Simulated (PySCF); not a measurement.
This PySCF input asks for the NMR shieldings of `InChI=1S/C5H12BOP/c1-4-3-5(2)7-6(4)8/h4-5H,3,8H2,1-2H3/t4-,5-/m1/s1`; the geometry comes from GFN2-xTB.

```python
import basis_set_exchange as bse
import numpy as np
from pyscf import gto, dft
from pyscf.prop import nmr

atoms = """
C    -2.260705    1.146902    0.083177
C    -1.303794    0.465371   -0.889778
C    -0.863854   -0.933230   -0.415769
C     0.491161   -0.716296    0.289731
C     1.462765   -1.878323    0.095603
B     0.919895    0.690411   -0.355639
P     2.634813    1.513971   -0.422336
O    -0.111481    1.245964   -0.994391
H    -1.826962    1.163191    1.080444
H    -3.206688    0.613129    0.112778
H    -2.443038    2.170979   -0.233024
H    -1.754271    0.439504   -1.888661
H    -0.716538   -1.582759   -1.279958
H    -1.614505   -1.383553    0.230773
H     0.321532   -0.600220    1.367027
H     2.412092   -1.653535    0.578410
H     1.064674   -2.797438    0.522790
H     1.654036   -2.042465   -0.962793
H     2.189198    2.809721   -0.245479
H     2.946523    1.339356    0.914364
"""
names = dict.fromkeys(["C", "B", "P", "O", "H"], "pcSseg-1")
basis = {el: gto.basis.parse(bse.get_basis(n, elements=[el], fmt="nwchem")) for el, n in names.items()}
mol = gto.M(atom=atoms, basis=basis, charge=0, verbose=0)
mf = dft.RKS(mol, xc="PBE0")
mf.grids.level = 2
mf.grids.alignment = dft.numint.BLKSIZE   # the property module wants whole blocks of grid points
mf.conv_tol = 1e-9
mf.kernel()

calc = nmr.RKS(mf)   # GIAO
C = mf.mo_coeff
Co = C[:, mf.mo_occ > 0]
resp = mf.gen_response(singlet=True, hermi=2)
def vind(x):   # induced exchange potential for any number of trial vectors
    d = np.einsum("pi,xij,qj->xpq", C, 2 * x.reshape(-1, C.shape[1], Co.shape[1]), Co, optimize=True)
    return np.einsum("xpq,pi,qj->xij", resp(d - d.transpose(0, 2, 1)), C, Co, optimize=True).ravel()
mo1, _ = nmr.rhf.solve_mo1(calc, with_cphf=vind)
sigma = calc.kernel(mo1)
for i, s in enumerate(sigma):   # ppm
    print("%2d %-2s %9.2f" % (i, mol.atom_pure_symbol(i), np.trace(s) / 3))
```

Q: Give the expected output.

A: 
```
 0 C     160.92
 1 C     100.31
 2 C     143.86
 3 C     153.77
 4 C     168.70
 5 B      41.30
 6 P     583.95
 7 O      80.17
 8 H      30.67
 9 H      30.75
10 H      30.12
11 H      26.82
12 H      30.20
13 H      29.89
14 H      30.06
15 H      30.35
16 H      30.38
17 H      31.00
18 H      29.94
19 H      30.23
```

These numbers come from an equivalent density-fitted implementation of the same equations, which agrees with the script to about 0.01 ppm for H and up to a few tenths of a ppm for heavy atoms, so last digits may differ.

Size and cost of the density-fitted run: 203 basis functions, 44 s wall time on 1 thread of an Arm Neoverse V2, shared host; peak memory 0.92 GiB.
